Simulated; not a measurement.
C2H3NSe (`N#CC[SeH]`). Charge 0, multiplicity 1. The geometry is a stationary point of PBE0-D4/def2-TZVP. It is one conformer, not always the lowest.

```xyz
7

N     1.308   -1.958   -0.919
C     0.610   -1.096   -0.616
C    -0.258   -0.010   -0.225
Se    0.513    0.895    1.346
H    -1.242   -0.401    0.032
H    -0.345    0.703   -1.044
H    -0.587    1.866    1.425
```

Question: What is the dipole moment at ωB97M-V/def2-TZVPP? (Best estimate.)

Answer: The calculation gave: 4.13 D, with components (-2.93, 2.87, 0.50) D in this frame, pointing from negative to positive charge.

Question: And with PBE, r2SCAN, B3LYP? (An estimate is asked.)

Answer: Computed: PBE 4.01 D, r2SCAN 4.15 D, B3LYP 4.10 D.

Question: Give the Mulliken charges with ωB97M-V, PBE, B3LYP in def2-TZVPP. (Estimate.)

Answer: the program gave:
| atom | ωB97M-V | PBE | B3LYP |
| --- | --- | --- | --- |
| N1 | -0.02 | 0.07 | 0.02 |
| C2 | -0.18 | -0.31 | -0.24 |
| C3 | -0.18 | -0.08 | -0.11 |
| Se4 | -0.01 | -0.03 | -0.01 |
| H5 | 0.17 | 0.15 | 0.15 |
| H6 | 0.17 | 0.15 | 0.15 |
| H7 | 0.07 | 0.05 | 0.04 |

B3LYP here is the variant with VWN-RPA as its local correlation; programs differ in this.

Wall-clock times of runs on this molecule (7 atoms): PBE0-D4/def2-TZVPP single point, 2.9 s; B97M-V/def2-TZVPP single point, 11 s; wB97M-V/def2-TZVPP single point, 11 s; PBE0-D4/def2-TZVP relaxation, 20 s; PBE0-D4/def2-TZVP vibrational analysis, 93 s. They ran on 2 threads of Arm Neoverse V2. The hosts were shared, and the program was a development build.
